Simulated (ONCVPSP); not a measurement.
## Hg (Z = 80): ONCV pseudisation with PBE, fully relativistic reference atom.

| Property | Result |
| --- | --- |
| Element | mercury |
| Generator | ONCVPSP 4.0.1 |
| Type | optimised norm-conserving Vanderbilt (ONCV) |
| Functional | PBE |
| Relativity | fully relativistic |
| Frozen core | [Kr] 4d10 4f14 |
| Valence charge | 20 |
| Reference configuration | 5s2 5p6 5d10 6s1.75 6p0.25 |
| Partial waves | 5s+6s: rc 1.70 bohr, ncon 4, nbas 8, qcut 5.9 1/bohr, 2 projectors; 5p+6p: rc 1.85 bohr, ncon 4, nbas 9, qcut 7.7 1/bohr, 2 projectors; 5d: rc 2.25 bohr, ncon 3, nbas 8, qcut 6.1 1/bohr, 2 projectors, debl 3.8 Ha |
| Local potential | polynomial inside 1.25 bohr (lpopt 5, dvloc0 2 Ha) |
| Core correction | none |

Open shells are filled in proportion to 2j + 1.

All-electron outer shells of the reference configuration (PBE, scalar-relativistic, ld1.x):

| shell | level (eV) | outermost node (bohr) | outermost maximum (bohr) |
| --- | --- | --- | --- |
| 4d | -349.36 | 0.20 | 0.40 |
| 5s | -118.80 | 0.47 | 0.82 |
| 4f | -96.50 | – | 0.37 |
| 5p | -67.14 | 0.51 | 0.93 |
| 5d | -10.46 | 0.55 | 1.17 |
| 6s | -7.26 | 1.08 | 2.18 |
| 6p | -1.37 | 1.28 | 3.30 |

Task: Estimate the cutoffs (Ha) at which the residual kinetic energy of the hardest occupied pseudo-wave falls to 1 and 0.1 mHa per electron.

Result: 20 Ha and 31 Ha.

Task: Does the potential have ghost states?

Result: No bound ghost flagged; no localised positive-energy state flagged.

Its largest configuration-test error is -1.1 meV (5s2 5p6 5d10 6s1 6p1). 1 of 4 tests not solved or not reliable.

Cost: the ONCVPSP run behind this took 8.3 s of wall time on one thread (processor not recorded).
